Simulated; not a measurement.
All-electron atom: the zirconium ion Zr3+ in [Ar] 3d10 4s1.5 4p6 4d1.5 (fractional occupations, a model configuration).

All-electron calculation, scalar-relativistic Kohn-Sham, SOGGA, spin-polarised, spherical densities, point nucleus; open shells are filled with parallel spins first (spin-orbit coupling, left out, can overturn this in heavy ions). Program: a radial shooting solver on a logarithmic mesh with Libxc functionals.

Energy parts (eV):
part                       energy
total                  -97788.882
kinetic                100547.780
electron-nucleus      -234458.278
Hartree                 39134.965
exchange-correlation    -3013.349

Orbitals (lengths in bohr, moments of r in powers of bohr; r(max) is where P^2 peaks):
| orbital | occ. | eigenvalue (eV) | <1/r> | r(max) |
|---|---|---|---|---|
| 1s up | 1 | -17843.63 | 41.24 | 0.02415 |
| 1s down | 1 | -17843.53 | 41.24 | 0.02415 |
| 2s up | 1 | -2498.448 | 9.245 | 0.1370 |
| 2s down | 1 | -2498.214 | 9.245 | 0.1370 |
| 2p up | 3 | -2231.752 | 9.010 | 0.1095 |
| 2p down | 3 | -2231.558 | 9.011 | 0.1095 |
| 3s up | 1 | -434.2558 | 3.139 | 0.4084 |
| 3s down | 1 | -434.0393 | 3.139 | 0.4084 |
| 3p up | 3 | -347.3761 | 2.981 | 0.4023 |
| 3p down | 3 | -347.1408 | 2.981 | 0.4024 |
| 3d up | 5 | -204.6750 | 2.741 | 0.3471 |
| 3d down | 5 | -204.3744 | 2.742 | 0.3472 |
| 4s up | 1 | -83.5174 | 1.129 | 1.074 |
| 4s down | 0.5 | -81.8678 | 1.133 | 1.071 |
| 4p up | 3 | -61.0488 | 1.001 | 1.169 |
| 4p down | 3 | -59.3143 | 1.004 | 1.166 |
| 4d up | 1.5 | -29.6570 | 0.7287 | 1.480 |
| 4d down | 0 | -27.9300 | 0.7246 | 1.478 |
| 5s up | 0 | -24.8375 | 0.4553 | 2.649 |
| 5s down | 0 | -23.5873 | 0.4513 | 2.670 |
| 5p up | 0 | -19.3610 | 0.3919 | 3.080 |

The highest occupied level is 4d up at -29.657 eV. The density falls to 0.001 e/bohr^3 at r = 3.30 bohr. Spin moment in Bohr magnetons: 2. Summed over all electrons, <r^2> = 24.86 bohr^2, which gives a Langevin (diamagnetic) susceptibility term of -19.7 x 10^-6 cm^3/mol.

Timing: the calculation behind this took 0.25 s of wall time on one thread (processor not recorded).
